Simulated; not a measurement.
# Molecular dynamics of CH$_{3}$AgS

Input:

```yaml
crystal:
  periodic: [false, false, false]
  atoms:
    - { symbol: C, position_ang: [-0.373779, 0.376452, -0.28629] }
    - { symbol: S, position_ang: [0.028518, -1.363005, 0.019785] }
    - { symbol: Ag, position_ang: [1.870113, -1.287039, 1.34877] }
    - { symbol: H, position_ang: [-1.278743, 0.363263, -0.932589] }
    - { symbol: H, position_ang: [0.425219, 0.915123, -0.835424] }
    - { symbol: H, position_ang: [-0.629127, 0.931205, 0.639549] }
basis:
  gaussian: { orbitals: def2-SVP }
hamiltonian:
  xc: lda
md:
  timestep: 0.5
  n_steps: 150
  ensemble: nvt_langevin
  temperature: 300.0
  initial_velocities: maxwell_boltzmann
  seed: 531314
  friction: 0.005
```

Run as:

```bash
$ dft run input.yaml --threads 1 --pin off --max-ram 2048MiB --backend cpu --events-out ev --progress --plain --runs-dir out
```

It starts from a relaxed structure.

Output, in part (one step line in 3, the closing report, with atoms numbered from 0):

```
md step     0: t =     0.00 fs  T =   250.0 K  F+E_penalty+E_count = -15861.49662912 eV  E_kin = 0.193890 eV  (40 SCF iters)
md step     3: t =     1.50 fs  T =   229.1 K  F+E_penalty+E_count = -15861.45801692 eV  E_kin = 0.177696 eV  (30 SCF iters)
md step     6: t =     3.00 fs  T =   184.7 K  F+E_penalty+E_count = -15861.40792057 eV  E_kin = 0.143224 eV  (30 SCF iters)
md step     9: t =     4.50 fs  T =   182.9 K  F+E_penalty+E_count = -15861.39507484 eV  E_kin = 0.141889 eV  (30 SCF iters)
md step    12: t =     6.00 fs  T =   152.9 K  F+E_penalty+E_count = -15861.38369796 eV  E_kin = 0.118597 eV  (30 SCF iters)
md step    15: t =     7.50 fs  T =   112.9 K  F+E_penalty+E_count = -15861.35664136 eV  E_kin = 0.087576 eV  (30 SCF iters)
md step    18: t =     9.00 fs  T =   104.9 K  F+E_penalty+E_count = -15861.36395474 eV  E_kin = 0.081362 eV  (30 SCF iters)
md step    21: t =    10.50 fs  T =   159.6 K  F+E_penalty+E_count = -15861.41710517 eV  E_kin = 0.123745 eV  (30 SCF iters)
md step    24: t =    12.00 fs  T =   206.9 K  F+E_penalty+E_count = -15861.44941466 eV  E_kin = 0.160439 eV  (30 SCF iters)
md step    27: t =    13.50 fs  T =   177.1 K  F+E_penalty+E_count = -15861.43137022 eV  E_kin = 0.137363 eV  (30 SCF iters)
md step    30: t =    15.00 fs  T =   188.2 K  F+E_penalty+E_count = -15861.42957773 eV  E_kin = 0.145956 eV  (30 SCF iters)
md step    33: t =    16.50 fs  T =   192.5 K  F+E_penalty+E_count = -15861.43467716 eV  E_kin = 0.149305 eV  (29 SCF iters)
md step    36: t =    18.00 fs  T =   135.8 K  F+E_penalty+E_count = -15861.40096842 eV  E_kin = 0.105301 eV  (29 SCF iters)
md step    39: t =    19.50 fs  T =    92.3 K  F+E_penalty+E_count = -15861.36747355 eV  E_kin = 0.071553 eV  (30 SCF iters)
md step    42: t =    21.00 fs  T =   122.6 K  F+E_penalty+E_count = -15861.39634643 eV  E_kin = 0.095101 eV  (30 SCF iters)
md step    45: t =    22.50 fs  T =   190.1 K  F+E_penalty+E_count = -15861.43612223 eV  E_kin = 0.147398 eV  (30 SCF iters)
md step    48: t =    24.00 fs  T =   183.4 K  F+E_penalty+E_count = -15861.42468623 eV  E_kin = 0.142268 eV  (30 SCF iters)
md step    51: t =    25.50 fs  T =   194.0 K  F+E_penalty+E_count = -15861.41364474 eV  E_kin = 0.150447 eV  (30 SCF iters)
md step    54: t =    27.00 fs  T =   232.4 K  F+E_penalty+E_count = -15861.42647615 eV  E_kin = 0.180209 eV  (40 SCF iters)
md step    57: t =    28.50 fs  T =   179.9 K  F+E_penalty+E_count = -15861.38776688 eV  E_kin = 0.139553 eV  (30 SCF iters)
md step    60: t =    30.00 fs  T =   109.2 K  F+E_penalty+E_count = -15861.32384134 eV  E_kin = 0.084681 eV  (30 SCF iters)
md step    63: t =    31.50 fs  T =   116.6 K  F+E_penalty+E_count = -15861.32952159 eV  E_kin = 0.090453 eV  (30 SCF iters)
md step    66: t =    33.00 fs  T =   198.3 K  F+E_penalty+E_count = -15861.38310844 eV  E_kin = 0.153777 eV  (30 SCF iters)
md step    69: t =    34.50 fs  T =   194.0 K  F+E_penalty+E_count = -15861.37873588 eV  E_kin = 0.150462 eV  (30 SCF iters)
md step    72: t =    36.00 fs  T =   200.4 K  F+E_penalty+E_count = -15861.37685993 eV  E_kin = 0.155459 eV  (30 SCF iters)
md step    75: t =    37.50 fs  T =   276.0 K  F+E_penalty+E_count = -15861.43537024 eV  E_kin = 0.214019 eV  (29 SCF iters)
md step    78: t =    39.00 fs  T =   277.1 K  F+E_penalty+E_count = -15861.44361563 eV  E_kin = 0.214915 eV  (30 SCF iters)
md step    81: t =    40.50 fs  T =   197.6 K  F+E_penalty+E_count = -15861.38107912 eV  E_kin = 0.153265 eV  (44 SCF iters)
md step    84: t =    42.00 fs  T =   161.1 K  F+E_penalty+E_count = -15861.35946852 eV  E_kin = 0.124972 eV  (30 SCF iters)
md step    87: t =    43.50 fs  T =   162.1 K  F+E_penalty+E_count = -15861.38106586 eV  E_kin = 0.125703 eV  (30 SCF iters)
md step    90: t =    45.00 fs  T =   129.0 K  F+E_penalty+E_count = -15861.36485811 eV  E_kin = 0.100081 eV  (30 SCF iters)
md step    93: t =    46.50 fs  T =   105.6 K  F+E_penalty+E_count = -15861.34871009 eV  E_kin = 0.081862 eV  (31 SCF iters)
md step    96: t =    48.00 fs  T =   153.1 K  F+E_penalty+E_count = -15861.39451088 eV  E_kin = 0.118730 eV  (30 SCF iters)
md step    99: t =    49.50 fs  T =   185.7 K  F+E_penalty+E_count = -15861.42261958 eV  E_kin = 0.144043 eV  (30 SCF iters)
md step   102: t =    51.00 fs  T =   154.0 K  F+E_penalty+E_count = -15861.39683850 eV  E_kin = 0.119453 eV  (30 SCF iters)
md step   105: t =    52.50 fs  T =   139.1 K  F+E_penalty+E_count = -15861.37935210 eV  E_kin = 0.107907 eV  (30 SCF iters)
md step   108: t =    54.00 fs  T =   140.0 K  F+E_penalty+E_count = -15861.39205967 eV  E_kin = 0.108564 eV  (30 SCF iters)
md step   111: t =    55.50 fs  T =   129.6 K  F+E_penalty+E_count = -15861.38636578 eV  E_kin = 0.100529 eV  (40 SCF iters)
md step   114: t =    57.00 fs  T =   114.1 K  F+E_penalty+E_count = -15861.37025257 eV  E_kin = 0.088472 eV  (30 SCF iters)
md step   117: t =    58.50 fs  T =   160.2 K  F+E_penalty+E_count = -15861.40757165 eV  E_kin = 0.124283 eV  (30 SCF iters)
md step   120: t =    60.00 fs  T =   252.2 K  F+E_penalty+E_count = -15861.44978418 eV  E_kin = 0.195611 eV  (30 SCF iters)
md step   123: t =    61.50 fs  T =   236.1 K  F+E_penalty+E_count = -15861.42938722 eV  E_kin = 0.183125 eV  (30 SCF iters)
md step   126: t =    63.00 fs  T =   218.6 K  F+E_penalty+E_count = -15861.40616862 eV  E_kin = 0.169500 eV  (30 SCF iters)
md step   129: t =    64.50 fs  T =   234.8 K  F+E_penalty+E_count = -15861.40392239 eV  E_kin = 0.182112 eV  (30 SCF iters)
md step   132: t =    66.00 fs  T =   200.2 K  F+E_penalty+E_count = -15861.36672194 eV  E_kin = 0.155301 eV  (30 SCF iters)
md step   135: t =    67.50 fs  T =   155.9 K  F+E_penalty+E_count = -15861.31428159 eV  E_kin = 0.120891 eV  (30 SCF iters)
md step   138: t =    69.00 fs  T =   175.6 K  F+E_penalty+E_count = -15861.33464896 eV  E_kin = 0.136170 eV  (41 SCF iters)
md step   141: t =    70.50 fs  T =   220.8 K  F+E_penalty+E_count = -15861.36737185 eV  E_kin = 0.171272 eV  (30 SCF iters)
md step   144: t =    72.00 fs  T =   229.0 K  F+E_penalty+E_count = -15861.35832571 eV  E_kin = 0.177610 eV  (30 SCF iters)
md step   147: t =    73.50 fs  T =   228.0 K  F+E_penalty+E_count = -15861.36380025 eV  E_kin = 0.176846 eV  (30 SCF iters)
md step   150: t =    75.00 fs  T =   272.6 K  F+E_penalty+E_count = -15861.40152630 eV  E_kin = 0.211407 eV  (41 SCF iters)
Total energy: -15861.40156675 eV, -582.8957563339 hartree
Atom 0 at    -0.177345     0.476078    -0.555530 Å, force     0.812425    -0.203144     1.721327 eV/Å
Atom 1 at     0.069019    -1.311082    -0.172805 Å, force     0.344853     0.277481     0.112116 eV/Å
Atom 2 at     1.847034    -1.273754     1.319535 Å, force    -0.399301    -0.043316    -0.297935 eV/Å
Atom 3 at    -0.612031     0.553505    -1.546593 Å, force    -0.207676     0.131292    -0.766773 eV/Å
Atom 4 at     0.802457     1.019028    -0.457118 Å, force    -0.520653    -0.158651    -0.460752 eV/Å
Atom 5 at    -0.854822     0.914448     0.215324 Å, force    -0.029647    -0.003663    -0.307982 eV/Å
Dipole moment:     0.374885     0.278079     0.287163 e Å
```

All steps were run. The mean temperature of the second half is 37 % below the set value. A run of 0.075 ps of so small a system gives no equilibrium averages.

The same pairs are bonded in the first frame and the last. Pairs count as bonded within 1.25 times the sum of covalent radii (0.12 Å more for H–H).

Last frame:

```xyz
6
Properties=species:S:1:pos:R:3
C -0.177 0.476 -0.555
S 0.069 -1.311 -0.173
Ag 1.847 -1.274 1.319
H -0.612 0.553 -1.547
H 0.802 1.019 -0.457
H -0.855 0.914 0.215
```

Run time: 3.5 min on 1 thread of Arm Neoverse V1, with other jobs on the host, peak memory 0.13 GiB.
